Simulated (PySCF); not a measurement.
Compound: C5H5NO.
Atom-mapped SMILES: `[CH:1]#[C:2]/[CH:3]=[CH:4]\[NH:5][CH:6]=[O:7]` (hydrogens: H8 on C1; H9 on C3; H10 on C4; H11 on N5; H12 on C6)

Structure used (GFN2-xTB), in Å, numbered top down from 1:
```xyz
12
C5H5NO angstrom
C      2.562   -0.107    1.227
C      1.857   -0.405    0.300
C      1.016   -0.746   -0.778
C     -0.270   -0.384   -0.844
N     -0.901    0.357    0.140
C     -2.207    0.725    0.075
O     -2.959    0.457   -0.824
H      3.196    0.139    2.026
H      1.460   -1.324   -1.573
H     -0.911   -0.647   -1.671
H     -0.334    0.623    0.934
H     -2.507    1.312    0.962
```

The closed-shell ground state was solved at several levels (PySCF, density fitting, gas phase, non-relativistic).

| level | basis functions | total energy (Eh) | HOMO (eV) | LUMO (eV) | gap (eV) | dipole (D) |
| --- | --- | --- | --- | --- | --- | --- |
| PBE0/def2-SVPD | 183 | -322.8479 | -6.80 | -1.36 | 5.44 | 2.95 |
| PBE0/pcSseg-1 | 144 | -323.0317 | -6.74 | -1.23 | 5.51 | 2.84 |

Q: What might B3LYP/pcJ-1 (239 basis functions) give for the same quantities?

A: Total energy -323.4602 Eh, HOMO -6.51 eV, LUMO -1.41 eV, gap 5.10 eV, dipole 2.85 D.

Q: Over all these levels, which gives the widest orbital gap and which the narrowest?

A: PBE0/pcSseg-1 (global hybrid, 25 % exact exchange) has the widest, 5.51 eV, and B3LYP/pcJ-1 (global hybrid, 20 % exact exchange) the narrowest, 5.10 eV. Functional and basis both differ between the two, so the spread mixes both effects.

Q: How far do the dipole and the HOMO energy spread over the levels?

A: The dipole runs from 2.84 to 2.95 D (mean 2.88 D) and the HOMO from -6.80 to -6.51 eV.

One conformer stands for the species.

Wall-clock times with 12 atoms in the input: B3LYP/pcJ-1 indirect spin-spin coupling, 35 s; PBE0/pcSseg-1 NMR shielding, 50 s; TDDFT PBE0/def2-SVPD, 65 s. They ran on one thread (processor not recorded). Each time covers all that its run computed.
